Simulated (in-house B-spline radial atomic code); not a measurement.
Binding energies in neutral plutonium

NIST's tabulated ground configuration is [Rn] 5f6 7s2; each binding energy is the energy of the ion with one electron taken from that subshell, relaxed, less that of the parent. Level of theory: Dirac-Kohn-Sham PBE, spherical fractional occupations, Fermi nucleus of rms radius 5.8948 fm; calculated with a radial B-spline atomic code at the basis-set limit. Energies include first-order Breit, QED and recoil terms.

```json
{"subshell": "1s", "X-ray name": "K", "binding energy (eV)": "121961", "-ε (eV)": "121869.0", "relaxation (eV)": "-799.0"}
{"subshell": "2s", "X-ray name": "L1", "binding energy (eV)": "22989.8", "-ε (eV)": "22947.8", "relaxation (eV)": "-151.2"}
{"subshell": "2p1/2", "X-ray name": "L2", "binding energy (eV)": "22264.1", "-ε (eV)": "22171.1", "relaxation (eV)": "-200.4"}
{"subshell": "2p3/2", "X-ray name": "L3", "binding energy (eV)": "18002.8", "-ε (eV)": "17910.2", "relaxation (eV)": "-152.4"}
{"subshell": "3s", "X-ray name": "M1", "binding energy (eV)": "5852.2", "-ε (eV)": "5831.8", "relaxation (eV)": "-44.0"}
{"subshell": "3p1/2", "X-ray name": "M2", "binding energy (eV)": "5497.5", "-ε (eV)": "5472.0", "relaxation (eV)": "-48.3"}
{"subshell": "3p3/2", "X-ray name": "M3", "binding energy (eV)": "4513.2", "-ε (eV)": "4484.8", "relaxation (eV)": "-40.5"}
{"subshell": "3d3/2", "X-ray name": "M4", "binding energy (eV)": "3950.6", "-ε (eV)": "3909.3", "relaxation (eV)": "-49.8"}
{"subshell": "3d5/2", "X-ray name": "M5", "binding energy (eV)": "3752.8", "-ε (eV)": "3711.3", "relaxation (eV)": "-47.2"}
{"subshell": "4s", "X-ray name": "N1", "binding energy (eV)": "1515.6", "-ε (eV)": "1503.1", "relaxation (eV)": "-18.3"}
{"subshell": "4p1/2", "X-ray name": "N2", "binding energy (eV)": "1351.8", "-ε (eV)": "1338.7", "relaxation (eV)": "-18.5"}
{"subshell": "4p3/2", "X-ray name": "N3", "binding energy (eV)": "1092.5", "-ε (eV)": "1078.5", "relaxation (eV)": "-16.4"}
{"subshell": "4d3/2", "X-ray name": "N4", "binding energy (eV)": "830.6", "-ε (eV)": "815.3", "relaxation (eV)": "-16.6"}
{"subshell": "4d5/2", "X-ray name": "N5", "binding energy (eV)": "783.2", "-ε (eV)": "767.8", "relaxation (eV)": "-16.1"}
{"subshell": "4f5/2", "X-ray name": "N6", "binding energy (eV)": "438.7", "-ε (eV)": "421.6", "relaxation (eV)": "-16.9"}
{"subshell": "4f7/2", "X-ray name": "N7", "binding energy (eV)": "426.1", "-ε (eV)": "409.0", "relaxation (eV)": "-16.7"}
{"subshell": "5s", "X-ray name": "O1", "binding energy (eV)": "342.2", "-ε (eV)": "335.1", "relaxation (eV)": "-8.5"}
{"subshell": "5p1/2", "X-ray name": "O2", "binding energy (eV)": "277", "-ε (eV)": "270.0", "relaxation (eV)": "-8.2"}
{"subshell": "5p3/2", "X-ray name": "O3", "binding energy (eV)": "213.8", "-ε (eV)": "206.9", "relaxation (eV)": "-7.4"}
{"subshell": "5d3/2", "X-ray name": "O4", "binding energy (eV)": "117.9", "-ε (eV)": "111.1", "relaxation (eV)": "-6.9"}
{"subshell": "5d5/2", "X-ray name": "O5", "binding energy (eV)": "108.4", "-ε (eV)": "101.7", "relaxation (eV)": "-6.7"}
{"subshell": "6s", "X-ray name": "P1", "binding energy (eV)": "53.49", "-ε (eV)": "48.66", "relaxation (eV)": "-5.08"}
{"subshell": "6p1/2", "X-ray name": "P2", "binding energy (eV)": "34.54", "-ε (eV)": "29.92", "relaxation (eV)": "-4.79"}
{"subshell": "6p3/2", "X-ray name": "P3", "binding energy (eV)": "24.42", "-ε (eV)": "20.06", "relaxation (eV)": "-4.41"}
{"subshell": "5f", "X-ray name": "-", "binding energy (eV)": "7.12", "-ε (eV)": "1.91", "relaxation (eV)": "-5.09"}
{"subshell": "7s", "X-ray name": "-", "binding energy (eV)": "6.32", "-ε (eV)": "3.86", "relaxation (eV)": "-2.47"}
```

Relaxation = -ε minus the binding energy without Breit, QED and recoil terms. With a density functional, K lines can miss by some tenths of a per cent, more in light atoms. For a density functional the relaxation so defined is negative, because -ε of a Kohn-Sham level is smaller than the binding energy.

Emission lines follow as differences of binding energies, with λ = 12398.42 eV·Å / E:

```tsv
line	holes	energy (eV)	wavelength (Å)
K-L3	1s → 2p3/2	103957.8	0.11926
K-L2	1s → 2p1/2	99696.5	0.12436
K-M3	1s → 3p3/2	117447.4	0.10557
L3-M5	2p3/2 → 3d5/2	14250.0	0.87006
L2-M4	2p1/2 → 3d3/2	18313.5	0.67701
L1-M3	2s → 3p3/2	18476.6	0.67103
L3-M1	2p3/2 → 3s	12150.6	1.0204
L2-N4	2p1/2 → 4d3/2	21433.5	0.57846
M5-N7	3d5/2 → 4f7/2	3326.7	3.7269
M4-N6	3d3/2 → 4f5/2	3511.9	3.5304
```

(1) What screening constant σ does Moseley's law, E = (3/4)·13.6057 eV·(Z - σ)², need for K-L3?

Moseley's non-relativistic formula needs a falling, then negative, screening constant for heavy elements, because relativity binds the 1s electron more strongly than the formula allows.

(2) What does it cost to remove both a 3p1/2 and a 4p1/2 electron?

(3) What does it cost to remove both a 3p3/2 and a 3p1/2 electron?

(4) What does it cost to remove both a 3s and a 3p3/2 electron?

Answers

(1) σ = -6.93.

(2) 6897.7 eV, which is 48.38 eV more than the two single binding energies together.

(3) 10101 eV, which is 90.1 eV more than the two single binding energies together.

(4) 10452 eV, which is 86.72 eV more than the two single binding energies together.

Timing: 40 timed runs behind this took 1.6 to 2.3 s of wall time each (median 1.7 s), on one thread (processor not recorded).
